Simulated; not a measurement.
`Cl/C=C(/Cl)Br` + H₂ → `C=C(Cl)Br` + HCl at 298.15 K and 1 bar (hydrogenolysis of a C–Cl bond).

Calculated with an electronic-structure code (gas phase, PBE0-D4/def2-TZVP geometries, no zero-point term in ΔE). CBS: MP2 limit from def2 TZ/QZ plus the TZ coupled-cluster correction, frozen cores. This one scheme is used for every species. For Br outer-core shells are correlated without core-valence functions, which leaves a few kJ/mol of doubt a bond. Scalar relativity is left out up to krypton.

```
        species  CCSD(T)/CBS energy (Eh)  H − E (kJ/mol)  S (J/(mol·K))
`Cl/C=C(/Cl)Br`              -3569.54231            81.2          335.4
             H₂                 -1.17544            35.1          130.4
    `C=C(Cl)Br`              -3110.37015           101.5          304.8
            HCl               -460.38127            26.6          186.8
```

H − E and S are ideal-gas, rigid-rotor, harmonic terms from PBE0-D4/def2-TZVP. For small species the MP2-based limit differs from directly extrapolated CCSD(T) by up to some mEh (0.8 for H₂); such offsets cancel only in part. 1 Eh = 2625.50 kJ/mol, R = 8.31446 J/(mol·K).

**Question.** By hand: ΔE, ΔH, ΔS and ΔG.

**Answer.** ΔE = (-3110.37015) + (-460.38127) − (-3569.54231) − (-1.17544) = -0.03367 Eh = -88.4 kJ/mol. Δ(H − E) = 101.5 + 26.6 − 81.2 − 35.1 = 11.8, so ΔH = -76.6 kJ/mol. ΔS = 304.8 + 186.8 − 335.4 − 130.4 = 25.8 J/(mol·K). ΔG = -76.6 − 298.15 × (25.8)/1000 = -84.3 kJ/mol.

**Question.** By hand: the equilibrium constant, and the temperature at which ΔG would vanish if ΔH and ΔS stayed fixed.

**Answer.** log₁₀ K = −ΔG/(RT ln 10) = 14.8. ΔH and −TΔS have one sign here, so there is no such temperature.

ΔH outweighs TΔS. A doubt of 5 kJ/mol in ΔE shifts log₁₀ K by 0.9 here. These are equilibria of isolated gas molecules and say nothing of rates. Largest T1 diagnostic: 0.010 (customary marks: 0.02 for closed shells, 0.045 for open ones).

Wall-clock times of runs on species here (2 to 6 atoms): PBE0-D4/def2-TZVP relaxation (4 runs), 0.15 to 16 s each; PBE0-D4/def2-TZVP vibrational analysis (4 runs), 0.15 to 58 s each. They ran on 2 to 4 threads (processor not recorded). The program was a development build.
